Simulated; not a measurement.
Charge is removed step by step from the 6p level of Rg, starting from [Rn] 5f14 6d10 7s1. Method: scalar-relativistic Kohn-Sham, PBE, spin-unpolarised, spherical densities, finite nucleus; Fermi nuclear charge, rms radius 6.05 fm (estimated from 0.836 A^(1/3) + 0.57 fm); computed with a radial shooting solver on a logarithmic mesh with Libxc functionals.

removed (e),E - E(0) (eV),eigenvalue (eV),E minus straight line (eV)
0,0.000,-56.111,0.000
0.125,7.088,-57.527,-0.654
0.25,14.355,-58.977,-1.129
0.375,21.805,-60.459,-1.420
0.5,29.442,-61.973,-1.525
0.625,37.270,-63.515,-1.438
0.75,45.292,-65.084,-1.157
0.875,53.512,-66.679,-0.679
1,61.933,-68.299,0.000

Removing the whole electron costs 61.933 eV by Delta-SCF, against 56.111 eV from minus the eigenvalue at the starting occupation. Slater's transition state (half an electron removed) gives 61.973 eV. Integrating minus the eigenvalue over the occupation (Janak's theorem) gives 62.050 eV. In this scalar-relativistic scheme the density is built from large components alone, so the theorem holds only approximately. The mean slope of the eigenvalue, de/dn, is 12.2 eV per electron.

Timing: 9 timed runs behind this took 0.24 to 0.26 s of wall time each (median 0.25 s), on one thread of Arm Neoverse N1. The hosts were shared, so the times are rough.
